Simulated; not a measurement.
Born–Oppenheimer molecular dynamics of CH$_{4}$B$_{2}$O (8 atoms, charge 0, multiplicity 1). It starts at the highest image of a converged band. Of that band: Neighbouring images differ by up to 2.4 eV, so the band resolves the path poorly. A vibrational analysis at the climbing image gives one clearly imaginary mode, 1375i cm⁻¹: a first-order saddle point.

Level of theory: RKS B3LYP-D4/STO-3G.

```yaml
ensemble: NVE (velocity Verlet)
time_step: 0.5 fs
steps_asked: 200
starting_velocities_drawn_for: 300 K
seed: 11696
```

Frames 2.5 fs apart, positions in Å, forces in eV/Å.

Velocities at 0.0 fs (Å/ps):

```
B 1.09 -3.88 -2.73
C 4.64 -0.51 4.79
B 0.72 0.57 -5.00
O -4.82 0.39 1.50
H -16.18 15.03 -15.10
H -28.23 15.78 10.18
H 21.85 -0.12 4.30
H 24.38 4.63 2.70
```

```xyz
8
Properties=species:S:1:pos:R:3:forces:R:3 time_fs=0.0 energy_less_start_eV=0.000 T=300
B -0.334 1.118 -0.435 -0.01 0.02 -0.01
C 0.845 0.288 0.413 0.01 0.01 0.03
B -0.132 -0.857 0.098 -0.01 -0.02 0.00
O -0.719 -0.251 -1.111 -0.01 0.00 0.00
H -1.674 0.308 -0.933 0.01 0.00 0.00
H 1.193 0.496 1.432 0.01 0.00 -0.01
H 1.681 0.407 -0.300 0.00 0.00 -0.01
H -0.767 -1.567 0.780 0.00 -0.01 0.00
8
Properties=species:S:1:pos:R:3:forces:R:3 time_fs=2.5 energy_less_start_eV=0.050 T=236
B -0.331 1.108 -0.442 -0.18 -0.20 -0.07
C 0.856 0.287 0.424 -0.03 0.35 -0.96
B -0.130 -0.855 0.085 0.36 0.30 0.01
O -0.731 -0.250 -1.107 0.06 0.01 -0.08
H -1.708 0.346 -0.969 0.56 0.08 0.27
H 1.125 0.534 1.458 0.26 -0.17 -0.03
H 1.728 0.406 -0.281 -0.59 -0.01 0.63
H -0.712 -1.560 0.790 -0.43 -0.37 0.23
8
Properties=species:S:1:pos:R:3:forces:R:3 time_fs=5.0 energy_less_start_eV=0.082 T=195
B -0.330 1.097 -0.449 -0.29 -0.25 -0.11
C 0.868 0.288 0.431 -0.95 0.55 -0.55
B -0.126 -0.852 0.073 0.18 -0.11 0.58
O -0.743 -0.249 -1.103 0.53 -0.26 -0.18
H -1.711 0.390 -0.988 0.51 0.40 0.50
H 1.072 0.562 1.481 0.31 -0.35 -0.30
H 1.745 0.405 -0.230 0.00 0.11 0.19
H -0.679 -1.572 0.811 -0.29 -0.09 -0.15
8
Properties=species:S:1:pos:R:3:forces:R:3 time_fs=7.5 energy_less_start_eV=0.058 T=226
B -0.330 1.085 -0.457 -0.47 -0.42 -0.14
C 0.874 0.291 0.435 -1.82 0.62 -0.24
B -0.121 -0.849 0.064 -0.12 -0.53 0.94
O -0.752 -0.249 -1.101 1.36 -0.90 -0.18
H -1.685 0.460 -0.978 0.12 1.14 0.73
H 1.038 0.570 1.488 0.30 -0.35 -0.15
H 1.763 0.411 -0.169 0.68 0.18 -0.41
H -0.663 -1.588 0.822 -0.04 0.26 -0.54
8
Properties=species:S:1:pos:R:3:forces:R:3 time_fs=10.0 energy_less_start_eV=-0.302 T=694
B -0.333 1.070 -0.466 -1.35 -1.49 -0.37
C 0.872 0.298 0.437 -0.93 0.97 -0.91
B -0.117 -0.849 0.059 -0.30 -0.11 0.20
O -0.757 -0.253 -1.099 2.52 -1.97 0.05
H -1.651 0.602 -0.922 0.08 2.77 1.19
H 1.021 0.558 1.488 0.23 -0.12 0.26
H 1.813 0.427 -0.127 -0.21 -0.05 -0.06
H -0.651 -1.593 0.804 -0.04 0.00 -0.35
8
Properties=species:S:1:pos:R:3:forces:R:3 time_fs=12.5 energy_less_start_eV=-1.868 T=2713
B -0.344 1.046 -0.477 -2.71 -3.50 -0.71
C 0.865 0.310 0.435 0.05 1.56 -0.60
B -0.114 -0.850 0.056 -0.40 0.79 -1.03
O -0.752 -0.264 -1.096 3.29 -2.53 0.50
H -1.608 0.912 -0.796 0.75 4.49 1.63
H 1.017 0.538 1.500 -0.01 0.12 0.04
H 1.852 0.439 -0.090 -0.90 -0.33 0.13
H -0.642 -1.599 0.766 -0.07 -0.61 0.03
8
Properties=species:S:1:pos:R:3:forces:R:3 time_fs=15.0 energy_less_start_eV=-4.516 T=6109
B -0.368 1.004 -0.491 -2.43 -2.93 0.07
C 0.858 0.329 0.430 -0.65 1.32 0.30
B -0.114 -0.846 0.048 -0.08 0.67 -0.34
O -0.735 -0.283 -1.092 1.23 -0.08 0.29
H -1.518 1.466 -0.580 2.20 1.65 0.66
H 1.012 0.526 1.513 -0.28 0.32 -0.41
H 1.844 0.433 -0.049 -0.18 -0.35 -0.40
H -0.635 -1.639 0.726 0.19 -0.59 -0.18
8
Properties=species:S:1:pos:R:3:forces:R:3 time_fs=17.5 energy_less_start_eV=-4.501 T=6093
B -0.407 0.948 -0.504 -1.36 3.09 2.00
C 0.848 0.354 0.427 -1.70 0.06 0.29
B -0.113 -0.840 0.038 0.72 -0.76 1.65
O -0.714 -0.303 -1.087 -1.24 1.06 -1.35
H -1.297 2.102 -0.328 2.94 -3.82 -1.06
H 0.992 0.533 1.505 -0.29 0.48 -0.17
H 1.825 0.407 -0.032 0.46 -0.14 -0.82
H -0.617 -1.710 0.675 0.47 0.03 -0.53
8
Properties=species:S:1:pos:R:3:forces:R:3 time_fs=20.0 energy_less_start_eV=-2.659 T=3729
B -0.452 0.908 -0.507 1.75 6.26 2.99
C 0.830 0.380 0.425 -1.18 -1.02 -0.57
B -0.109 -0.837 0.037 1.34 -1.59 2.40
O -0.698 -0.320 -1.087 -2.41 0.73 -2.62
H -0.915 2.531 -0.135 0.63 -5.30 -1.88
H 0.955 0.568 1.489 -0.04 0.57 0.31
H 1.825 0.372 -0.058 -0.51 0.11 -0.30
H -0.572 -1.782 0.595 0.41 0.24 -0.34
8
Properties=species:S:1:pos:R:3:forces:R:3 time_fs=22.5 energy_less_start_eV=-1.701 T=2494
B -0.488 0.902 -0.493 3.81 5.90 2.66
C 0.805 0.401 0.420 -0.81 -1.57 -0.24
B -0.098 -0.843 0.049 1.24 -1.09 1.36
O -0.690 -0.334 -1.097 -2.27 0.93 -2.06
H -0.492 2.651 -0.051 -1.34 -4.77 -2.02
H 0.916 0.636 1.486 0.21 0.36 -0.12
H 1.798 0.344 -0.102 -0.96 0.40 0.18
H -0.504 -1.843 0.497 0.14 -0.16 0.24
8
Properties=species:S:1:pos:R:3:forces:R:3 time_fs=25.0 energy_less_start_eV=-1.947 T=2810
B -0.503 0.928 -0.465 5.04 4.21 1.55
C 0.776 0.414 0.414 -1.26 -1.85 1.15
B -0.080 -0.855 0.068 0.30 -0.56 -0.27
O -0.690 -0.344 -1.114 -1.41 1.85 -0.14
H -0.149 2.487 -0.088 -3.11 -3.95 -2.13
H 0.890 0.724 1.475 0.38 -0.04 -0.64
H 1.720 0.340 -0.140 0.00 0.56 -0.08
H -0.427 -1.912 0.412 0.06 -0.21 0.57
8
Properties=species:S:1:pos:R:3:forces:R:3 time_fs=27.5 energy_less_start_eV=-2.788 T=3874
B -0.490 0.976 -0.429 4.56 -0.70 -0.83
C 0.742 0.418 0.415 -0.68 -2.35 2.05
B -0.060 -0.870 0.085 -0.96 -0.77 -1.64
O -0.696 -0.347 -1.131 -0.41 2.74 2.02
H 0.011 2.098 -0.250 -3.86 0.30 -1.72
H 0.886 0.811 1.431 0.50 -0.26 -0.15
H 1.642 0.368 -0.183 0.66 0.59 -0.30
H -0.345 -1.990 0.359 0.18 0.45 0.58
```

Of the whole run (100 fs, mean temperature of the second half 3702 K): The conserved energy stayed within 3.8 meV per atom of its start (net change 0.4 meV per atom), so there is no drift, though single steps change it by up to 31 meV in the whole system, a sign of fast motions only just resolved. The system heated up, since it started high on the potential surface and ran downhill. A run of 0.1 ps of so small a system gives no equilibrium averages. The orbitals stay closed-shell, which can raise the energy where a bond breaks towards radicals; this wasn't checked here. Limits of this set-up: minimal basis.

Time of the run: 3 min on 1 thread of Arm Neoverse V2, on a shared host, peak memory 0.18 GiB.
